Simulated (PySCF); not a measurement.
These are r2SCAN-D4/def2-TZVP in PySCF 2.14.0 values and carry that method's errors. Isolated molecules, 0 K electronic values unless said otherwise. One relaxed conformer stands for a flexible species; it need not be the lowest. Delta-SCF ions had no search for a lower state. Excitations are Tamm–Dancoff values on a coarser integration grid. The basis has no diffuse functions, so Rydberg states are missing or too high.

Reference species (SMILES): `N#CNC` (neutral, multiplicity 1).

```yaml
vertical ionisation energy (Delta-SCF): 9.76 eV
T1 excitation (TDA): 5.86 eV
```

Changed species: `C=N/C=N\[H]` (C–N–C–N torsion 67°).

Question: Give the shifts of the vertical ionisation energy (Delta-SCF) and T1 excitation (TDA).

Answer: the vertical ionisation energy (Delta-SCF) falls by 0.16 eV, to 9.60 eV; the T1 excitation (TDA) decreases by 2.17 eV, to 3.69 eV.
